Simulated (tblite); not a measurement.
C₇H₄Br₂O.
Numbering: `[O:1]=[C:2]([Br:3])[c:4]1[cH:5][cH:6][cH:7][c:8]([Br:9])[cH:10]1` (hydrogens: H11 on C5; H12 on C6; H13 on C7; H14 on C10)

Computed with GFN2-xTB (tblite), gas phase: L-BFGS steps from a force-field or distance-geometry start until the largest atomic force falls under 0.01 eV/Å.

At the end of the run (lengths in Å): O1=C2 1.185, C2–Br3 1.972, C2–C4 1.464, C4–C5 1.393, C7–C8 1.388, C6–H12 1.079, C8–Br9 1.901, O1–C2–C4 127.8°, Br3–C2–C4 114.9°, O1–C2–Br3 117.3°, C2–C4–C10 115.5°, O1–C2–C4–C5 180°.

**Question.** These geometries were met on the way; a selection of coordinates is given. Order them by energy above the end point, lowest first.
A. O1=C2 1.179, C2–Br3 1.976, C2–C4 1.463, C4–C5 1.391, C7–C8 1.389, C6–H12 1.080, C8–Br9 1.901, O1–C2–C4 125.0°, Br3–C2–C4 117.9°, O1–C2–Br3 117.0°, C2–C4–C10 114.4°, O1–C2–C4–C5 180°
B. O1=C2 1.207, C2–Br3 1.951, C2–C4 1.459, C4–C5 1.390, C7–C8 1.390, C6–H12 1.082, C8–Br9 1.903, O1–C2–C4 121.5°, Br3–C2–C4 120.0°, O1–C2–Br3 118.6°, C2–C4–C10 115.6°, O1–C2–C4–C5 179°
C. O1=C2 1.286, C2–Br3 1.916, C2–C4 1.458, C4–C5 1.374, C7–C8 1.374, C6–H12 1.091, C8–Br9 1.911, O1–C2–C4 117.6°, Br3–C2–C4 123.1°, O1–C2–Br3 119.3°, C2–C4–C10 117.8°, O1–C2–C4–C5 179°
D. O1=C2 1.125, C2–Br3 1.961, C2–C4 1.485, C4–C5 1.394, C7–C8 1.393, C6–H12 1.085, C8–Br9 1.904, O1–C2–C4 121.7°, Br3–C2–C4 117.9°, O1–C2–Br3 120.4°, C2–C4–C10 114.7°, O1–C2–C4–C5 179°
E. O1=C2 1.183, C2–Br3 1.984, C2–C4 1.463, C4–C5 1.394, C7–C8 1.388, C6–H12 1.079, C8–Br9 1.898, O1–C2–C4 127.7°, Br3–C2–C4 116.5°, O1–C2–Br3 115.8°, C2–C4–C10 113.9°, O1–C2–C4–C5 180°

**Answer.** E (0.014 eV), A (0.031 eV), B (0.080 eV), D (0.259 eV), C (0.435 eV).

```json
{"step": "6", "E above end (eV)": "0.014", "rms distance from the end, all atoms (Å)": "0.030", "largest force (eV/Å)": "0.262", "rms shift of all bonds from the end (Å)": "0.003"}
{"step": "4", "E above end (eV)": "0.031", "rms distance from the end, all atoms (Å)": "0.038", "largest force (eV/Å)": "0.734", "rms shift of all bonds from the end (Å)": "0.002"}
{"step": "2", "E above end (eV)": "0.080", "rms distance from the end, all atoms (Å)": "0.046", "largest force (eV/Å)": "1.919", "rms shift of all bonds from the end (Å)": "0.009"}
{"step": "1", "E above end (eV)": "0.259", "rms distance from the end, all atoms (Å)": "0.048", "largest force (eV/Å)": "6.616", "rms shift of all bonds from the end (Å)": "0.017"}
{"step": "0", "E above end (eV)": "0.435", "rms distance from the end, all atoms (Å)": "0.055", "largest force (eV/Å)": "6.037", "rms shift of all bonds from the end (Å)": "0.032"}
```

Rows stand in the order of the answer.

Cost: the GFN2-xTB geometry optimisation behind this (14 atoms in its input) took 0.17 s (wall time) on one thread of Arm Neoverse V2, with a peak memory of 0.18 GiB. The host was shared, so the time is rough.
